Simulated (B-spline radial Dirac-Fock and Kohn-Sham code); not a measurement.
## Core and valence levels of U⁸⁵⁺

System: U⁸⁵⁺, configuration [He] 2s2 2p3; nuclear rms radius 5.8571 fm (A = 238).

Input file task.json (cfg lists n, l and occupation; rrms is the nuclear radius in fm):

```json
{"items": [{
  "Z": 92,
  "q": 85,
  "cfg": [[1, 0, 2], [2, 0, 2], [2, 1, 3]],
  "A": 238,
  "rrms": 5.8571,
  "do": ["binding"]
}]}
```

Command: `python xray_run.py task.json out`

Method: Dirac-Fock (average of configuration) total-energy differences with a finite nucleus, the Breit interaction including its frequency dependence, and self-energy and vacuum-polarisation corrections. Computed with an atomic code on a B-spline grid. Correlation and solid-state effects are left out. Energies are counted from the vacuum level.

All terms are in eV, carry their sign (relaxation lowers the binding energy) and add up to the binding energy; ⟨r⟩ is the mean radius of the orbital in the initial state.

```tsv
subshell	−ε (Koopmans)	relaxation	Gaunt	retardation	self-energy	vacuum polarisation	binding energy	⟨r⟩ (bohr)
K	126940.8	-17.66	-435.14	24.04	-344.75	85.88	126253.2	0.014
L1	31197.1	-1.81	-53.04	3.90	-59.95	14.30	31100.5	0.055
L2,3	28018.7	-2.07	-63.49	13.53	-6.87	0.50	27960.3	0.054
```

For the deepest level, K (1s), the Breit terms make up -0.326 % of the binding energy, QED -0.205 % and orbital relaxation -0.014 %.

Going to the tabulated ground configuration of the next ion removes an electron from L2,3 (2p), computed at 27960.3 eV. NIST lists 26590 ± 220 eV as the ionisation energy of this species (theoretical), -1370.34 eV from the computed value. Where a p, d or f shell is open in either ion the computed value averages over both j values and all terms, while the table refers to the lowest levels; that difference holds spin-orbit splitting (largest in heavy or highly charged ions), term energies where several electrons share open shells, and correlation, and it can reach 10 % or more.
